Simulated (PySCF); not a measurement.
tert-butanol (C₄H₁₀O), SMILES CC(C)(C)O. Atoms are numbered in the order given.

```xyz
15

C     -0.6784     0.5144     1.2565
C      0.0063    -0.0205     0.0000
C     -0.6784     0.5144    -1.2565
C      1.4850     0.3382     0.0000
O     -0.0350    -1.4390     0.0000
H     -0.6251     1.6124     1.3133
H     -0.2027     0.0930     2.1544
H     -1.7443     0.2316     1.2693
H     -0.2027     0.0930    -2.1544
H     -0.6251     1.6124    -1.3133
H     -1.7443     0.2316    -1.2693
H      1.6292     1.4284     0.0000
H      1.9749    -0.0835     0.8899
H      1.9749    -0.0835    -0.8899
H     -0.9614    -1.7031     0.0000
```
Charge 0, spin multiplicity 1.

Coordinates come from a PBE0-D3(BJ)/def2-SVP optimisation. The values are those of a single conformer.

Two levels are set side by side: PBE/pcSseg-1 (PySCF) and KT2/pcSseg-1 (PySCF). GIAO shifts against H2O (¹⁷O), TMS (¹H), TMS (¹³C) at the same level; non-relativistic, no solvent, atoms listed together averaged. Differences are taken from unrounded values.

| quantity | KT2 | PBE | PBE minus KT2 |
|---|---|---|---|
| δ(¹³C) of C2 (ppm) | 71.3 | 72.3 | 1.1 |
| δ(¹⁷O) of O5 (ppm) | 106.0 | 108.7 | 2.7 |
| δ(¹H) of H15 (ppm) | -0.12 | -0.16 | -0.04 |

Rough cost on one machine, each run with all the roots and properties that it gave: KT2 against PBE within a factor of 2.
